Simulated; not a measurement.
Starting geometry of a relaxation: NbF3Cl, start shape: square planar, trans Cl/F, F/F.

```xyz
5

Nb     0.0000     0.0942     0.0000
F      2.3123     0.0942     0.0000
F      0.0000     2.4064     0.0000
F     -2.3123     0.0942     0.0000
Cl     0.0000    -2.6889     0.0000
```
Charge 0, spin multiplicity 2.

The numbers are results of PBE0-D3(BJ)/def2-TZVP with def2 ECPs, unrestricted, not measurements.

After 7 energy evaluations the energy has fallen by 6.38 eV and the intended bonds are there, in a shape that is square planar, trans Cl/F, F/F. The end point (C2v): saddle of order 1 or more (145i, 37i cm⁻¹; values under 40i may be noise). The lowest imaginary mode moves mainly F2, F4, F3. The symmetry of the start probably held the run here.
Followed downhill from there, the structure relaxes by a further 0.96 eV and now the bonds are those of the previous point, in a shape that is four-coordinate with largest angles of 130° and 123° (now against before: individual bond angles differing by up to 57°). The end point (Cs): minimum.

Final distances Nb1–F2 1.853 Å, Nb1–F3 1.859 Å, Nb1–F4 1.853 Å, Nb1–Cl5 2.279 Å; angles at Nb1 101, 101, 102, 102, 123, 130°.

At the end point <S²> = 0.75. Spin–orbit coupling is left out, which matters for heavy atoms. The multiplicity was held at 2; other spin states were not compared, and one may lie lower. Bonds are judged by distance (1.2 times the sum of covalent radii, 1.32 for bridging hydrogen, 1.5 where pieces are held stiffly; atoms across a flat four-ring of two O, N, S or halogen bridges, and doubly bridged s-block atoms, are not joined).
